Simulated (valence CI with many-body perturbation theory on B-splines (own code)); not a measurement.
## Bk LXIV: electric-dipole lines

Method: valence CI with perturbative core correlation (CI+MBPT): six valence electrons over a frozen Dirac-Fock core [Ar] 3d10, a basis of 9 s, 9 p, 8 d, 6 f, 3 g, 1 h functions for each j, with the one-electron correlation potential Σ1 (screened to all orders), the two-electron term Σ2, the three-electron term Σ3, Breit, model QED; selected single and double excitations, second order for the rest, scaled by the run's own slope (own B-spline code, finite nucleus).

The last digits are not significant, and no measured levels were compared; by estimate large intervals hold to a few tenths of a per cent, small ones and those within an open d or f shell to about a per cent. Among the levels kept, up to 690 cm⁻¹ of a level comes from second order outside the variational space, and about a tenth of that is noise between levels of different J, which matters for small intervals.

Lines 101 to 150 of 184 in falling wavelength, among levels below 51.458 Ry, chosen from the strongest by gf and those to the six lowest levels. Wavelengths and rates use the calculated energies. Electric multipoles are in the length gauge with retardation, E1 and E2 with the static RPA response of the core. Weak lines are less certain than strong ones. Lines between different terms over intervals too small for the method are left out, as are lines whose strength nearly cancels. The highest levels of a list are the least certain.

Levels are named by their leading jj configuration (3d3/2^4 stands for four electrons in 3d with j = 3/2), which in mixed levels can hold well under half, so a name can repeat and another be missing. Letters in brackets count levels of one name in rising energy.

```tsv
λ vac (Å)	Upper	Lower	A (s⁻¹)	S (a.u.) with core polarisation	S without
49.98	(4s^2 4p1/2^2 4d3/2 4d5/2) J=3	(4s^2 4p1/2^2 4p3/2 4d5/2) J=4	2.11e+10	9.08e-03	9.47e-03
49.29	(4s^2 4p1/2^2 4d3/2 4d5/2) J=4	(4s^2 4p1/2^2 4p3/2 4d5/2) J=4	5.61e+10	2.99e-02	3.11e-02
49.29	(4s^2 4p1/2^2 4d3/2 4d5/2) J=1	(4s^2 4p1/2^2 4p3/2 4d5/2) J=2	4.02e+10	7.13e-03	7.43e-03
49.27	(4s^2 4p1/2 4p3/2^2 4d3/2) J=2 [b]	(4s^2 4p1/2 4p3/2^3) J=1	2.84e+09	8.39e-04	8.73e-04
49.26	(4s^2 4p1/2^2 4d3/2^2) J=0	(4s^2 4p1/2^2 4p3/2 4d3/2) J=1	1.25e+11	7.38e-03	7.70e-03
49.11	(4s^2 4p1/2^2 4p3/2 4f5/2) J=2	(4s^2 4p1/2^2 4p3/2 4d5/2) J=1	3.77e+09	1.10e-03	1.15e-03
48.91	(4s^2 4p1/2^2 4p3/2 4f5/2) J=3	(4s^2 4p1/2^2 4p3/2 4d5/2) J=3	1.41e+10	5.70e-03	5.94e-03
48.62	(4s^2 4p1/2^2 4p3/2 4f5/2) J=1	(4s^2 4p1/2^2 4p3/2 4d5/2) J=1	9.55e+09	1.62e-03	1.69e-03
48.13	(4s^2 4p1/2 4p3/2^2 4d3/2) J=3 [b]	(4s^2 4p1/2 4p3/2^3) J=2	3.40e+09	1.31e-03	1.37e-03
47.97	(4s^2 4p1/2^2 4p3/2 4f5/2) J=2	(4s^2 4p1/2^2 4p3/2 4d5/2) J=3	1.16e+10	3.15e-03	3.28e-03
47.66	(4s^2 4p1/2 4p3/2^2 4d3/2) J=2 [c]	(4s^2 4p1/2 4p3/2^3) J=2	1.08e+09	2.88e-04	3.05e-04
47.20	(4s^2 4p1/2 4p3/2^2 4d3/2) J=1 [b]	(4s^2 4p1/2 4p3/2^3) J=2	1.48e+10	2.30e-03	2.38e-03
46.70	(4s^2 4p1/2^2 4p3/2 4f5/2) J=4	(4s^2 4p1/2^2 4p3/2 4d5/2) J=3	3.37e+09	1.53e-03	1.57e-03
46.57	(4s^2 4p1/2 4p3/2^2 4d3/2) J=2 [c]	(4s^2 4p1/2 4p3/2^3) J=1	2.70e+09	6.73e-04	6.96e-04
46.24	(4s^2 4p1/2^2 4p3/2 4f5/2) J=3	(4s^2 4p1/2^2 4p3/2 4d5/2) J=2	1.26e+09	4.30e-04	4.43e-04
46.13	(4s^2 4p1/2 4p3/2^2 4d3/2) J=1 [b]	(4s^2 4p1/2 4p3/2^3) J=1	7.55e+09	1.10e-03	1.15e-03
45.48	(4s^2 4p1/2 4p3/2^2 4d3/2) J=1 [c]	(4s^2 4p1/2 4p3/2^3) J=2	8.38e+06	1.17e-06	1.52e-06
45.40	(4s^2 4p1/2^2 4p3/2 4f5/2) J=2	(4s^2 4p1/2^2 4p3/2 4d5/2) J=2	8.77e+09	2.03e-03	2.10e-03
45.12	(4s^2 4p1/2^2 4p3/2 4f5/2) J=3	(4s^2 4p1/2^2 4p3/2 4d5/2) J=4	1.56e+08	4.94e-05	5.08e-05
44.98	(4s^2 4p1/2^2 4p3/2 4f5/2) J=1	(4s^2 4p1/2^2 4p3/2 4d5/2) J=2	7.54e+09	1.02e-03	1.06e-03
44.48	(4s^2 4p1/2 4p3/2^2 4d3/2) J=1 [c]	(4s^2 4p1/2 4p3/2^3) J=1	4.86e+09	6.33e-04	6.58e-04
43.78	(4s^2 4p1/2^2 4p3/2 4f7/2) J=3	(4s^2 4p1/2^2 4p3/2 4d5/2) J=3	6.81e+10	1.97e-02	2.05e-02
43.59	(4s^2 4p1/2^2 4p3/2 4f7/2) J=4	(4s^2 4p1/2^2 4p3/2 4d5/2) J=3	1.05e+11	3.87e-02	4.01e-02
43.24	(4s^2 4p1/2^2 4p3/2 4f5/2) J=4	(4s^2 4p1/2^2 4p3/2 4d5/2) J=4	8.15e+09	2.92e-03	3.02e-03
43.04	(4s^2 4p1/2^2 4p3/2 4f7/2) J=2	(4s^2 4p1/2^2 4p3/2 4d5/2) J=1	2.14e+11	4.21e-02	4.37e-02
42.16	(4s^2 4p1/2^2 4p3/2 4f7/2) J=2	(4s^2 4p1/2^2 4p3/2 4d5/2) J=3	1.27e+08	2.35e-05	2.47e-05
41.62	(4s^2 4p1/2^2 4p3/2 4f7/2) J=3	(4s^2 4p1/2^2 4p3/2 4d5/2) J=2	4.01e+11	9.99e-02	1.04e-01
40.74	(4s^2 4p1/2^2 4p3/2 4f7/2) J=5	(4s^2 4p1/2^2 4p3/2 4d5/2) J=4	5.44e+11	2.00e-01	2.07e-01
40.72	(4s^2 4p1/2^2 4p3/2 4f7/2) J=3	(4s^2 4p1/2^2 4p3/2 4d5/2) J=4	3.45e+09	8.04e-04	8.36e-04
40.56	(4s^2 4p1/2^2 4p3/2 4f7/2) J=4	(4s^2 4p1/2^2 4p3/2 4d5/2) J=4	1.57e+11	4.66e-02	4.84e-02
40.16	(4s^2 4p1/2^2 4p3/2 4f7/2) J=2	(4s^2 4p1/2^2 4p3/2 4d5/2) J=2	2.72e+11	4.34e-02	4.52e-02
38.14	(4s^2 4p1/2^2 4d5/2^2) J=2	(4s^2 4p1/2^2 4p3/2 4d5/2) J=1	7.02e+11	9.60e-02	1.00e-01
38.00	(4s^2 4p1/2^2 4d3/2 4d5/2) J=3	(4s^2 4p1/2^2 4p3/2 4d3/2) J=3	1.94e+11	3.68e-02	3.83e-02
37.71	(4s^2 4p1/2^2 4d5/2^2) J=4	(4s^2 4p1/2^2 4p3/2 4d5/2) J=3	1.82e+12	4.34e-01	4.51e-01
37.60	(4s^2 4p1/2^2 4d3/2 4d5/2) J=4	(4s^2 4p1/2^2 4p3/2 4d3/2) J=3	2.70e+11	6.37e-02	6.63e-02
37.60	(4s^2 4p1/2^2 4p3/2 4d5/2) J=2	(4s^2 4p1/2^2 4p3/2^2) J=2	5.84e+11	7.66e-02	7.98e-02
37.45	(4s^2 4p1/2^2 4d5/2^2) J=2	(4s^2 4p1/2^2 4p3/2 4d5/2) J=3	2.33e+11	3.03e-02	3.15e-02
37.30	(4s^2 4p1/2^2 4d3/2 4d5/2) J=2	(4s^2 4p1/2^2 4p3/2 4d3/2) J=3	2.31e+10	2.96e-03	3.09e-03
37.30	(4s^2 4p1/2^2 4d3/2 4d5/2) J=3	(4s^2 4p1/2^2 4p3/2 4d3/2) J=2	4.14e+11	7.42e-02	7.72e-02
37.26	(4s^2 4p1/2^2 4d3/2 4d5/2) J=2	(4s^2 4p1/2^2 4p3/2 4d3/2) J=1	3.54e+11	4.52e-02	4.71e-02
36.82	(4s^2 4p1/2^2 4d3/2 4d5/2) J=1	(4s^2 4p1/2^2 4p3/2 4d3/2) J=1	4.45e+11	3.28e-02	3.42e-02
36.81	(4s^2 4p1/2^2 4d5/2^2) J=0	(4s^2 4p1/2^2 4p3/2 4d5/2) J=1	1.95e+12	4.80e-02	5.00e-02
36.76	(4s^2 4p1/2^2 4p3/2 4d5/2) J=1	(4s^2 4p1/2^2 4p3/2^2) J=0	9.67e+11	7.11e-02	7.41e-02
36.68	(4s^2 4p1/2^2 4d3/2 4d5/2) J=1	(4s^2 4p1/2^2 4p3/2 4d3/2) J=0	4.73e+11	3.46e-02	3.60e-02
36.63	(4s^2 4p1/2^2 4d3/2 4d5/2) J=2	(4s^2 4p1/2^2 4p3/2 4d3/2) J=2	4.40e+11	5.33e-02	5.55e-02
36.20	(4s^2 4p1/2^2 4d3/2 4d5/2) J=1	(4s^2 4p1/2^2 4p3/2 4d3/2) J=2	6.08e+10	4.27e-03	4.45e-03
36.00	(4s^2 4p1/2^2 4p3/2 4d5/2) J=3	(4s^2 4p1/2^2 4p3/2^2) J=2	1.74e+12	2.81e-01	2.93e-01
35.86	(4s^2 4p1/2^2 4d5/2^2) J=2	(4s^2 4p1/2^2 4p3/2 4d5/2) J=2	1.03e+12	1.17e-01	1.22e-01
35.42	(4s^2 4p1/2^2 4d5/2^2) J=4	(4s^2 4p1/2^2 4p3/2 4d5/2) J=4	3.61e+11	7.13e-02	7.43e-02
35.38	(4s^2 4p1/2^2 4p3/2 4d5/2) J=1	(4s^2 4p1/2^2 4p3/2^2) J=2	1.26e+11	8.25e-03	8.60e-03
```

The calculation behind this took 12 min of wall time on one thread of Intel Xeon at 2.3 GHz. The host was shared with other jobs.
